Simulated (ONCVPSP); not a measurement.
**Pseudopotential generation for hydrogen (H): ONCV, PBE, scalar-relativistic.**

- Element: hydrogen (H)
- Generator: ONCVPSP 4.0.1
- Type: optimised norm-conserving Vanderbilt (ONCV)
- Functional: PBE
- Relativity: scalar-relativistic
- Frozen core: none
- Valence charge: 1
- Reference configuration: 1s1
- Partial waves: 1s: rc 0.75 bohr, ncon 4, nbas 7, qcut 10.3 1/bohr, 3 projectors, debl 2 Ha; p scattering state at 0.02 Ha: rc 0.65 bohr, ncon 4, nbas 8, qcut 11.2 1/bohr, 2 projectors, debl 3 Ha
- Local potential: polynomial inside 0.45 bohr (lpopt 5, dvloc0 0 Ha)
- Core correction: none

Task: Estimate the cutoffs (Ha) at which the residual kinetic energy of the hardest occupied pseudo-wave falls to 1 and 0.1 mHa per electron.

Result: 27 Ha and 43 Ha.

Task: What does a ghost test show?

Result: Ghosts flagged at negative energy: s at -3766.7 eV; no localised positive-energy state flagged. A true bound ghost makes a file unfit for plane-wave use.

Run time: the ONCVPSP run behind this needed 4 s of wall time on one thread (processor not recorded).
